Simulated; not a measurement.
A set of 12 reactions (group exchange), with CCSD(T)/CBS values in kJ/mol:

```
                                                              reaction     ΔE
                                  `C=C(N)Cl` + `CI` → `C=C(N)CI` + HCl  -39.2
                                           `BOCO` + BH₃ → `BCO` + `BO`  -54.3
                               `CCB(N)O` + `SBCl` → `CCB(O)BCl` + `NS`  318.0
                   `O=CO[SiH](F)Br` + `C=C` → `C=C[SiH](F)Br` + `O=CO`   80.2
                  `CO[SiH2][SiH2]Cl` + CH₄ → `C[SiH2][SiH2]Cl` + CH₃OH   88.7
`C[Si](C)(N)O` + `C[SiH](O)[SiH3]` → `CC[SiH](O)[SiH3]` + `C[SiH](N)O`   59.3
                           `N[SiH](Cl)Br` + CH₄ → `C[SiH](Cl)Br` + NH₃   57.1
    `[OH][Nb]([F])(=[S])[Cl]` + CH₄ → `[CH3][Nb]([F])(=[S])[Cl]` + H₂O  144.9
   `[NH2][AlH][SiH2]S` + `[SiH3]Cl` → `[NH2][AlH][SiH2][SiH2]Cl` + H₂S   37.0
    `NC[CH2][GeH3]` + `[CH3][ZnH]` → `[CH3][Zn][CH2][CH2][GeH3]` + NH₃  -51.8
        `C[Se]BF` + `Cl[CH2][GeH3]` → `[CH3][GeH2][CH2]Cl` + `FB[SeH]`  -37.6
         `[SiH3][GeH2][Cl]` + `OBOCF` → `OB([SiH3])OCF` + `[Cl][GeH3]`   50.0
```

Program: an electronic-structure code. Geometries: PBE0-D4/def2-TZVP. ΔE: electronic, gas phase. CBS: MP2 limit from def2 TZ/QZ plus the TZ coupled-cluster correction, frozen cores. This one scheme is used for every species. Functionals use def2-TZVPP. B3LYP here is the variant with VWN-RPA as its local correlation; programs differ in this. Elements past krypton have def2 core potentials. For Br, Ge, I, Nb, Se outer-core shells are correlated without core-valence functions, which leaves a few kJ/mol of doubt a bond. Scalar relativity is left out up to krypton. Each species was taken in one conformer, which may not be the lowest. Close contacts that the SMILES don't draw, and that count in the energies: O···B 1.68 Å in `BCO`.

**Question.** Give the mean, mean absolute and largest difference (level minus CCSD(T)/CBS, kJ/mol) for: PBE-D4, r2SCAN-D4, B2PLYP, PBE, r2SCAN, B3LYP, HF/def2-TZVPP, MP2/def2-TZVPP, SCS-MP2/def2-TZVPP, CCSD/def2-TZVPP, CCSD(T)/def2-TZVPP, SCS-MP2/def2-QZVPP, MP2/CBS(def2), CCSD/CBS(def2). (An estimate is asked.)

**Answer.** The calculation gave: 
```tsv
level	mean	mean absolute	largest
PBE-D4	-2.9	7.2	-16.0
r2SCAN-D4	2.5	4.9	15.7
B2PLYP	4.6	4.9	14.8
PBE	-1.7	7.8	-16.9
r2SCAN	3.0	5.1	16.4
B3LYP	5.3	6.2	17.0
HF/def2-TZVPP	13.3	14.0	46.0
MP2/def2-TZVPP	1.5	3.9	15.2
SCS-MP2/def2-TZVPP	3.3	3.8	8.4
CCSD/def2-TZVPP	1.7	2.3	8.3
CCSD(T)/def2-TZVPP	0.4	1.6	4.5
SCS-MP2/def2-QZVPP	3.2	3.6	9.6
MP2/CBS(def2)	1.1	4.1	13.1
CCSD/CBS(def2)	1.2	1.7	5.4
```

The largest T1 diagnostic in the set is 0.023, for `[OH][Nb]([F])(=[S])[Cl]` (customary mark 0.02).

CCSD(T)/CBS is a level of theory with its own doubt, and the functionals carry their triple-zeta basis error, so these figures describe this set and don't rank the functionals.

Wall-clock times of runs on species here (2 to 15 atoms): PBE-D4/def2-TZVPP single point (45 runs), 0.2 to 7.5 s each on 2 to 4 threads, plus one NVIDIA H100 GPU for 3 of the runs; r2SCAN-D4/def2-TZVPP single point (45 runs), 0.45 to 11 s each on 2 to 4 threads, plus one NVIDIA H100 GPU for 3 of the runs; MP2/def2-QZVPP single point (28 runs), 3.5 to 40 s each on 2 to 4 threads, plus one NVIDIA H100 GPU for 3 of the runs; PBE0-D4/def2-TZVP vibrational analysis (37 runs), 0.8 s to 7.8 min each on 2 to 4 threads, plus one NVIDIA H100 GPU for 2 of the runs. They ran on various AMD EPYC, Arm Neoverse and Intel Xeon processors (where recorded). Some hosts and some GPUs were shared with other jobs. The program was a development build.
